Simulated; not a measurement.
The numbers below are computed, except where a source is named.
The xenon ion Xe3+, 51 electrons, occupied as [Kr] 4d10 5s2 5p3 (the NIST ground configuration). Code: a radial shooting solver on a logarithmic mesh with Libxc functionals. Model: Dirac Kohn-Sham, revPBE, spin-unpolarised, spherical densities, point nucleus; open shells fill j = l - 1/2 first.

Radial electron density D(r) = 4 pi r^2 rho(r):

| r (bohr) | D(r) (e/bohr) |
|---|---|
| 0.001451 | 4.001 |
| 0.001689 | 5.155 |
| 0.001966 | 6.615 |
| 0.002271 | 8.340 |
| 0.002644 | 10.59 |
| 0.003078 | 13.36 |
| 0.003583 | 16.73 |
| 0.004138 | 20.53 |
| 0.004817 | 25.23 |
| 0.005608 | 30.63 |
| 0.006529 | 36.68 |
| 0.00754 | 42.87 |
| 0.008778 | 49.65 |
| 0.01022 | 56.31 |
| 0.0119 | 62.36 |
| 0.01374 | 67.02 |
| 0.01599 | 70.27 |
| 0.01862 | 71.45 |
| 0.02168 | 70.50 |
| 0.02503 | 68.06 |
| 0.02914 | 64.84 |
| 0.03393 | 62.47 |
| 0.0395 | 62.56 |
| 0.04562 | 65.93 |
| 0.0531 | 72.83 |
| 0.06182 | 81.44 |
| 0.07197 | 88.63 |
| 0.08312 | 91.09 |
| 0.09676 | 87.45 |
| 0.1126 | 78.78 |
| 0.1311 | 69.59 |
| 0.1514 | 65.22 |
| 0.1763 | 67.47 |
| 0.2053 | 73.78 |
| 0.2389 | 77.02 |
| 0.276 | 71.64 |
| 0.3213 | 57.02 |
| 0.374 | 39.76 |
| 0.4354 | 28.16 |
| 0.5028 | 25.50 |
| 0.5854 | 28.09 |
| 0.6815 | 29.81 |
| 0.7933 | 26.87 |
| 0.9162 | 20.69 |
| 1.067 | 13.81 |
| 1.242 | 8.899 |
| 1.446 | 6.222 |
| 1.669 | 4.822 |
| 1.944 | 3.612 |
| 2.263 | 2.371 |
| 2.634 | 1.279 |
| 3.042 | 0.5796 |
| 3.541 | 0.1992 |
| 4.123 | 0.05203 |
| 4.799 | 0.009771 |
| 5.543 | 0.001408 |
| 6.453 | 0.0001195 |

D(r) has 4 maxima, at r = 0.0188, 0.0825, 0.237, 0.671 bohr, and minima at 0.0365, 0.155, 0.495 bohr, inside which lie 2.02, 11.18, 29.02 electrons.

Time and hardware: the run behind this took 0.16 s of wall time on one thread (processor not recorded).
